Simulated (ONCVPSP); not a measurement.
## Before and after: ONCV potential for Pu

plutonium (Pu), optimised norm-conserving Vanderbilt (ONCV), made with ONCVPSP 4.0.1 (Wu-Cohen, fully relativistic). Core [Xe] 4f14 5d10, reference 5f6 6s2 6p6 7s1.5 7p0.5. Waves: 6s+7s: rc 2.75 bohr, ncon 3, nbas 7, qcut 3.5 1/bohr, 2 projectors; 6p+7p: rc 3.35 bohr, ncon 4, nbas 7, qcut 3.6 1/bohr, 2 projectors; d scattering state at 0.27 Ha: rc 3.25 bohr, ncon 4, nbas 8, qcut 3.5 1/bohr, 2 projectors, debl 4 Ha; 5f: rc 1.75 bohr, ncon 4, nbas 8, qcut 9.9 1/bohr, 3 projectors, debl 3.6 Ha. Local part: polynomial inside 1.60 bohr (lpopt 5, dvloc0 0 Ha). Core correction: none.

Open shells are filled in proportion to 2j + 1.

In the d channel the program set the typed energies aside and used 0.050, 4.050 Ha (j = l + 1/2; the other j can differ).

Change: p: qcut 4.1.

Cutoffs: the cutoffs (Ha) at which the residual kinetic energy of the hardest occupied pseudo-wave falls to 1 and 0.1 mHa per electron; they do not see the model core or the augmentation charge, which bear on the density cutoff. Errors are all-electron minus pseudo energies relative to the spin-unpolarised reference configuration.

Q: What does the change do?

A: The potential gets neither clearly harder nor softer (38 Ha and 43 Ha → 38 Ha and 43 Ha); the errors of the 4 common tests hardly move; the range in which the p1/2 phases agree widens (upper end 0.2 → 2.2); neither file shows a bound ghost.

```tsv
quantity	base	changed
cutoff, loose	38 Ha	38 Ha
cutoff, tight	43 Ha	43 Ha
loose cutoff by channel	s 3.6 Ha, p 5.2 Ha, f 38 Ha	s 3.6 Ha, p 5.9 Ha, f 38 Ha
bound ghosts	none	none
GHOST(+) flags under 300 eV	p1/2 at 6.1 eV, s at 8.3 eV, p3/2 at 57.2 eV, d3/2 at 216.4 eV	s at 8.3 eV, p3/2 at 55.5 eV, p1/2 at 157.0 eV, d3/2 at 216.4 eV
error for 5f6 6s2 6p6 7s2 7p0, meV [ΔE -1.49 eV]	-1.6	-1.7
error for 5f6 6s2 6p6 7s1 7p0, meV [ΔE 4.87 eV]	+1.8	+1.7
error for 5f6 6s2 6p6 7s0 7p0, meV [ΔE 16.49 eV]	+3.6	+3.7
error for 5f6 6s2 6p6 7s1.5 7p0, meV [ΔE 1.07 eV]	+0.9	+0.9
s: phases at 2.80 bohr within 0.05 rad from the reference energy up to (Ha; the scan ends near 5)	0.2	0.2
p3/2: phases at 3.41 bohr within 0.05 rad from the reference energy up to (Ha; the scan ends near 5)	1.7	1.7
p1/2: phases at 3.41 bohr within 0.05 rad from the reference energy up to (Ha; the scan ends near 5)	0.2	2.2
d5/2: phases at 3.31 bohr within 0.05 rad from the reference energy up to (Ha; the scan ends near 5)	to the end of the scan	to the end of the scan
d3/2: phases at 3.31 bohr within 0.05 rad from the reference energy up to (Ha; the scan ends near 5)	0.9	0.9
f7/2: phases at 1.77 bohr within 0.05 rad from the reference energy up to (Ha; the scan ends near 5)	to the end of the scan	to the end of the scan
f5/2: phases at 1.77 bohr within 0.05 rad from the reference energy up to (Ha; the scan ends near 5)	to the end of the scan	to the end of the scan
```

The phases are scanned on a grid, which can step over a narrow ghost, so a range of agreement may be shorter than given.

Cost: two timed runs behind this took 12 s of wall time each, on one thread (processor not recorded).
